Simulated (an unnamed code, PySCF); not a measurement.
Members of the series B-XY, Y = fluoro; each row names its spin state. All species are isolated molecules in the gas phase. One relaxed conformer stands for each flexible species; it need not be the lowest. Strings in code marks are SMILES.

Quantity: adiabatic spin-state energy, in kJ/mol. HF references are unrestricted for open shells and restricted for singlets. The restricted reference of `[BH-]F`, `F[B-]Cl`, `F[B-][SiH3]` and `F[B-]S` is unstable towards unrestricted orbitals. Levels without diffuse functions put anions too high.

Level 1: frozen-core MP2/aug-cc-pVTZ // B3LYP-D3(BJ)/def2-SVPD (unnamed code)
Level 2: B3LYP/6-31G* // B3LYP-D3(BJ)/def2-SVPD (PySCF)
Level 3: PBE/6-31G* // B3LYP-D3(BJ)/def2-SVPD (PySCF)
Level 4: HF/STO-3G // B3LYP-D3(BJ)/def2-SVPD (PySCF)

```json
[
 {"species": "`[BH-]F`: multiplicity 3 minus multiplicity 1", "level 1": "54.2", "level 2": "65.2", "level 3": "48.9", "level 4": "-19.65"},
 {"species": "`F[B-]S`: multiplicity 3 minus multiplicity 1", "level 1": "130.9", "level 2": "108.2", "level 3": "89.7", "level 4": "52.0"},
 {"species": "`F[B-][SiH3]`: multiplicity 3 minus multiplicity 1", "level 1": "22.22", "level 2": "21.23", "level 3": "12.08", "level 4": "-33.60"},
 {"species": "`F[B-]Cl`: multiplicity 3 minus multiplicity 1", "level 1": "160.4", "level 2": "176.4", "level 3": "162.3", "level 4": "90.5"},
 {"species": "`B[B-]F`: multiplicity 3 minus multiplicity 1", "level 1": "61.0", "level 2": "50.6", "level 3": "52.1", "level 4": "-24.95"}
]
```
